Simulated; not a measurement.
Basis sets compared for Ge(NMeEt)H3 (C3H11GeN). Total charge 0; singlet. Geometry PBE0-D4/def2-SVP. The program on 4 threads of Arm Neoverse V1 on a shared host; times are rough, and most runs start from earlier orbitals.

```xyz
16

C    -0.688   -1.460    0.500
C     1.149    0.118    0.169
C     0.849    1.185    1.219
Ge   -0.946    0.240   -1.746
N     0.000   -0.559   -0.391
H     0.028   -2.176    0.945
H    -1.222   -0.968    1.340
H    -1.434   -2.053   -0.055
H     1.818   -0.647    0.611
H     1.722    0.573   -0.657
H     1.780    1.647    1.587
H     0.219    1.987    0.801
H     0.322    0.765    2.089
H    -1.935    1.340   -1.275
H    -1.753   -0.869   -2.447
H     0.091    0.878   -2.690
```

Another isomer (singlet) lies 0.88 eV lower at PBE0-D4/def2-TZVP; other spin states weren't run for this one.

Binding counts from free atoms (C triplet, Ge triplet, N quartet, H doublet) in the same basis, without a counterpoise term.

| level | functions | energy (Eh) | HOMO (eV) | LUMO (eV) | binding per atom (eV) | wall time |
| --- | --- | --- | --- | --- | --- | --- |
| HF/STO-3G | 49 | -2224.1350 | -6.91 | 12.18 | 3.49 | 0.2 s |
| PBE-D4/def2-SVP | 143 | -2251.7347 | -4.67 | 0.15 | 3.72 | 1.6 s |
| PBE0-D4/def2-SVP | 143 | -2251.8247 | -6.01 | 0.99 | 3.68 | 2.1 s |

(1) Estimate the rows for HF/def2-TZVP, PBE-D4/def2-TZVP (with forces), PBE0-D4/def2-TZVP.

Answers

(1) 
```json
{"level": "HF/def2-TZVP", "functions": "238", "energy (Eh)": "-2249.8697", "HOMO (eV)": "-9.35", "LUMO (eV)": "3.50", "binding per atom (eV)": "2.67", "wall time": "2.4 s"}
{"level": "PBE-D4/def2-TZVP (with forces)", "functions": "238", "energy (Eh)": "-2252.1896", "HOMO (eV)": "-4.80", "LUMO (eV)": "-0.15", "binding per atom (eV)": "3.69", "wall time": "3.2 s"}
{"level": "PBE0-D4/def2-TZVP", "functions": "238", "energy (Eh)": "-2252.2734", "HOMO (eV)": "-6.10", "LUMO (eV)": "0.67", "binding per atom (eV)": "3.65", "wall time": "4.8 s"}
```
